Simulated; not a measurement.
Consider the ligand exchange at a B–C bond: `BC(Cl)BO` + `[NH2][GaH2]` → `OB[NH][GaH2]` + `BCCl`.

Gas-phase electronic energies from the program, PBE0-D4/def2-TZVP geometries. CBS: MP2 limit from def2 TZ/QZ plus the TZ coupled-cluster correction, frozen cores. Functionals use def2-TZVPP. B3LYP here is the variant with VWN-RPA as its local correlation; programs differ in this. For Ga outer-core shells are correlated without core-valence functions, which leaves a few kJ/mol of doubt a bond. Scalar relativity is left out up to krypton. Each species was taken in one conformer, which may not be the lowest. Close contacts that the SMILES don't draw, and that count in the energies: Ga···O 2.21 Å in `OB[NH][GaH2]`.

Task: Is it downhill or uphill in electronic energy at CCSD(T)/CBS, and by how much? (Estimate.)

Result: the program gave: Downhill: ΔE = -0.69 eV.

Task: What do these levels give: PBE-D4, r2SCAN-D4, PBE0-D4, ωB97X-V, PBE, B3LYP, MP2/def2-TZVPP, SCS-MP2/def2-TZVPP, MP2/def2-QZVPP, SCS-MP2/def2-QZVPP, MP2/CBS(def2), CCSD/CBS(def2)? (Estimate.)

Result: Computed: PBE-D4 -0.57, r2SCAN-D4 -0.67, PBE0-D4 -0.67, ωB97X-V -0.71, PBE -0.57, B3LYP -0.68, MP2/def2-TZVPP -0.74, SCS-MP2/def2-TZVPP -0.77, MP2/def2-QZVPP -0.71, SCS-MP2/def2-QZVPP -0.74, MP2/CBS(def2) -0.68, CCSD/CBS(def2) -0.71 eV.

Largest T1 diagnostic among the species: 0.014.

In def2-TZVPP, CCSD(T) changes the Hartree–Fock value by +0.14 eV (the triples alone add +0.03 eV) and MP2 changes it by +0.15 eV. From PBE to PBE0 (25 % exact exchange), in def2-TZVPP and without D4, ΔE moves by −0.10 eV.

Wall times of runs on species here (6 to 10 atoms): PBE-D4/def2-TZVPP single point (4 runs), 0.4 to 3.4 s each; wB97X-V/def2-TZVPP single point (4 runs), 1 to 10 s each; PBE0-D4/def2-TZVP relaxation (4 runs), 2.3 to 38 s each; PBE0-D4/def2-TZVP vibrational analysis (3 runs), 11 s to 2.4 min each. They ran on 2 to 4 threads of various AMD EPYC, Arm Neoverse and Intel Xeon processors. The hosts were shared with other jobs. The program was a development build.
